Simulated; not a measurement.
Valence configurations of Rf3+ (all share [Rn]). Calculated with a radial shooting solver on a logarithmic mesh with Libxc functionals: scalar-relativistic Kohn-Sham, PBE, spin-polarised, spherical densities, finite nucleus; open shells are filled with parallel spins first (spin-orbit coupling, left out, can overturn this in heavy ions); Fermi nuclear charge, rms radius 5.95 fm (estimated from 0.836 A^(1/3) + 0.57 fm). Energies are relative to 5f14 7s1; eigenvalues in eV for spin up.

| valence | E (eV) | moment (Bohr magnetons) | e(5f) | e(6d) | e(7p) | e(7s) |
|---|---|---|---|---|---|---|
| 5f14 7s1 | 0.000 | 1 | -45.982 | - | - | -28.425 |
| 5f12 7s1 7p2 | 66.153 | 5 | -66.010 | - | -24.398 | -34.861 |
| 5f12 6d2 7s1 | 43.859 | 5 | -58.104 | -31.309 | - | -30.901 |
| 5f13 6d2 | 20.912 | 3 | -49.928 | -27.966 | - | - |
| 5f13.5 7s1 7p0.5 | 13.978 | 2 | -50.927 | - | -20.958 | -30.152 |
| 5f13 6d1 7s1 | 20.348 | 3 | -52.029 | -29.310 | - | -29.757 |
| 5f13 7s1 7p1 | 29.628 | 3 | -55.915 | - | -22.189 | -31.796 |
| 5f13 7s2 | 20.977 | 1 | -54.155 | - | - | -30.083 |
| 5f14 7p1 | 8.754 | 1 | -47.771 | - | -20.683 | - |
| 5f13.5 6d0.5 7s1 | 9.786 | 2 | -49.002 | -28.259 | - | -29.118 |

NIST lists [Rn] 5f14 7s1 as the ground configuration; this level of theory agrees among the configurations tried. The energies are those of spherical high-spin densities, not of single terms.

Run times: 10 timed runs behind this took 0.33 to 0.35 s of wall time each (median 0.34 s), on one thread (processor not recorded).
